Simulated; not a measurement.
All-electron atom: Lu III in [Kr] 4d10 4f14 5s2 5p5 6s1 5f1 (not the ground configuration). Calculated with a radial shooting solver on a logarithmic mesh with Libxc functionals: scalar-relativistic Kohn-Sham, exchange-only LDA, spin-unpolarised, spherical densities, finite nucleus; Fermi nuclear charge, rms radius 5.37 fm.

Local quantities along the radius. ELF = 1/(1 + alpha^2) is the electron localisation function; alpha = (tau - tau_W)/tau_unif compares the Pauli kinetic energy density with that of the uniform gas. tau is taken from the large components.

r (bohr),ELF,alpha
0.001138,0.999,0.02405
0.00158,0.999,0.02599
0.002176,0.999,0.02936
0.002997,0.999,0.03515
0.004128,0.998,0.04535
0.005684,0.996,0.06445
0.007891,0.989,0.1051
0.01087,0.962,0.1977
0.01496,0.842,0.4328
0.02061,0.516,0.9677
0.02861,0.330,1.425
0.0394,0.515,0.9704
0.05425,0.733,0.6029
0.07471,0.635,0.7584
0.1029,0.348,1.370
0.1428,0.567,0.8732
0.1967,0.718,0.6266
0.2709,0.315,1.476
0.373,0.479,1.043
0.5178,0.707,0.6439
0.7131,0.466,1.070
0.9821,0.371,1.302
1.352,0.507,0.9868
1.863,0.248,1.739
2.586,0.071,3.629
3.561,0.043,4.724
4.903,0.011,9.604
6.753,0.006,12.42
9.374,0.001,27.06
12.91,0.000,144.0

On this mesh the ELF has minima near r = 0.029, 0.10, 0.32, 0.84 bohr, which separate the shells, and maxima near 0.054 (0.73), 0.20 (0.72), 0.52 (0.71), 1.4 (0.51).

Self-consistent cycle (total energy in hartree, residual of the potential): 1: -14522.62076, 1e+01; 2: -14540.11153, 6e+00; 3: -14542.82493, 1e+00; 4: -14542.49365, 2e+00; 5: -14542.98321, 4e-01; 6: -14543.00787, 2e-01; 7: -14543.01389, 9e-03; 8: -14543.01399, 7e-04; 9: -14543.01399, 2e-04; 10: -14543.01399, 8e-05; 11: -14543.01399, 3e-05; 12: -14543.01399, 8e-06; 13: -14543.01399, 1e-07; 14: -14543.01399, 3e-08; 15: -14543.01399, 1e-08; 16: -14543.01399, 5e-10.

Run time: the calculation behind this took 0.21 s of wall time on one thread (processor not recorded).
